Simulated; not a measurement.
## Reading a saddle point

A first-order saddle point of Si2H6Cl3OF, closed shell, PBE0-D4/def2-TZVP, with one imaginary mode of 923i cm⁻¹:

Si1  (-0.893, 0.709, -0.570)
Si2  (-0.451, -1.339, 0.813)
Cl3  (0.251, 1.531, -2.117)
Cl4  (-2.654, 1.709, -0.245)
F5  (-1.554, -0.480, -1.476)
H6  (1.877, 0.851, 0.434)
Cl7  (0.150, 1.903, 1.044)
H8  (0.891, -0.346, -0.070)
O9  (2.051, 0.049, -0.128)
H10  (0.479, -1.351, 1.972)
H11  (-0.437, -2.626, 0.081)
H12  (-1.819, -1.013, 1.297)
H13  (2.109, 0.400, -1.035)
(Å)

Computed with an electronic-structure code (basis: def2-TZVPP and def2-QZVPP); correlated methods freeze the cores. Extrapolation: Hartree–Fock as exp(−7.88 √X), correlation as X^−2.97.

(1) Which contacts change along the imaginary mode, and what lies on either side? (A judgement: the text doesn't fix the answer.)

(2) Which side is lower, and how far does the saddle lie above each? (Judge from chemistry; the value comes from the calculation.)

No T1 diagnostic of these runs exceeds 0.012.

## Answers

(1) Computed: The step is Si₂H₃Cl₂F ([F][Si]([SiH3])([Cl])[Cl]) + HCl + H₂O → SiCl₃F ([F][Si]([Cl])([Cl])[Cl]) + SiH₄ + H₂O, with the molecules in contact on both sides. Shortening one way: Si1–Cl7, Si2–H8, H6–O9; lengthening the same way: Si1–Si2, H6–Cl7, H8–O9.
```csv
pair,one side (Å),saddle (Å),other side (Å)
Si1–Cl7,3.79,2.26,2.02
Si2–H8,4.32,1.89,1.48
H6–O9,1.71,0.99,0.96
Si1–Si2,2.34,2.51,4.45
H6–Cl7,1.32,2.11,2.90
H8–O9,0.96,1.23,2.97
```

(2) The calculation gives: The side with Si1–Cl7, Si2–H8, H6–O9 short is lower by 17.59 kcal/mol; the saddle lies 62.67 kcal/mol above it and 45.08 kcal/mol above the other (CCSD(T) at an estimated basis limit (MP2 extrapolated from triple and quadruple zeta, plus CCSD(T) − MP2 in triple zeta); electronic energies).

Labels in which every atom is bracketed show which atoms are joined, not bond orders.

For scale, one of the runs: CCSD(T)/def2-TZVPP, 356 basis functions, launched by `dft run in.yaml --threads 4 --pin off --events-out ev --progress --plain --max-ram 46080MiB --backend cuda --devices 0, --max-vram 37GiB`. The run took 7 s on 4 CPU threads of an AMD EPYC 7R13 and a share of one NVIDIA H100 (shared host), with 0.9 GiB of host memory at its peak.
